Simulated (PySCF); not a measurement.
Computed spectra and the visible range. Vertical TDDFT excitations of isolated species (PySCF; the level stands beside each; core orbitals frozen in the response), one conformer each, no solvent. Atoms past krypton carry core potentials; spin–orbit coupling is left out.

1. `CC(=S)O[SiH2]C[SiH3]`
2. `CC(=O)[Si]([SiH3])([SiH3])C#N`
3. `N[c-]12->[Hf+]345([Cl])([Cl])([Cl])<-[cH]([cH]->3[cH]->41)[cH]->52`
4. `[CH3][Ti]([CH3])([CH3])[N]=C=S`
5. `[H]/N=C\[SiH2]O[Si](C)(C)C`
6. `FC(F)(F)C1=[O+][BH2-]OC=C1`

Problem. For which of them does the calculation put a singlet between 380 and 750 nm?

Solution. 6.

1. (B3LYP/def2-SVPD on a GFN2-xTB geometry) 375 nm (f 0.000); 229 nm (f 0.045); 221 nm (f 0.105); 211 nm (f 0.137); 207 nm (f 0.001). No computed singlet lies in the visible range (380 to 750 nm); the lowest, at 375 nm, stands 0.05 eV above its violet end (3.26 eV); a Tamm–Dancoff triplet lies at 421 nm, without intensity as long as spin–orbit coupling is left out.
2. (B3LYP/def2-SVPD on a GFN2-xTB geometry) 356 nm (f 0.004); 256 nm (f 0.000); 252 nm (f 0.042); 232 nm (f 0.003); 212 nm (f 0.054). No computed singlet lies in the visible range (380 to 750 nm); the lowest, at 356 nm, stands 0.22 eV above its violet end (3.26 eV); a Tamm–Dancoff triplet lies at 428 nm, without intensity as long as spin–orbit coupling is left out.
3. (B3LYP/def2-SVPD on a PBE0-D3(BJ)/def2-SVP geometry) 326 nm (f 0.004); 303 nm (f 0.011); 284 nm (f 0.061); 256 nm (f 0.022); 248 nm (f 0.014).
4. (CAM-B3LYP/def2-SVPD on a PBE0-D3(BJ)/def2-SVP geometry) 346 nm (f 0.000); 335 nm (f 0.001 summed over 2 states); 317 nm (f 0.002); 303 nm (f 0.000); 294 nm (f 0.001 summed over 2 states). No computed singlet lies in the visible range (380 to 750 nm); the lowest, at 346 nm, stands 0.32 eV above its violet end (3.26 eV).
5. (CAM-B3LYP/def2-SVPD on a PBE0-D3(BJ)/def2-SVP geometry) 281 nm (f 0.000); 191 nm (f 0.012); 173 nm (f 0.029); 167 nm (f 0.023); 164 nm (f 0.018).
6. (PBE0/def2-SVPD on a PBE0-D3(BJ)/def2-SVP geometry) 389 nm (f 0.024); 260 nm (f 0.002); 214 nm (f 0.203); 205 nm (f 0.000); 189 nm (f 0.027). S1 lies in the visible range (380 to 750 nm), at 389 nm, f = 0.024; light of that wavelength is violet, and its complementary colour is yellow-green; a Tamm–Dancoff triplet lies at 549 nm, without intensity as long as spin–orbit coupling is left out.

Wall times: TDDFT B3LYP/def2-SVPD (3 runs, 16 to 17 atoms), 57 s to 7.8 min each; TDDFT PBE0/def2-SVPD (14 atoms), 4 min; TDDFT CAM-B3LYP/def2-SVPD (2 runs, 16 to 21 atoms), 1.8 to 12 min each. They ran on one thread of various Arm Neoverse and Intel Xeon processors. This isn't a like-for-like benchmark. The hosts were shared with other jobs, which can slow a run.
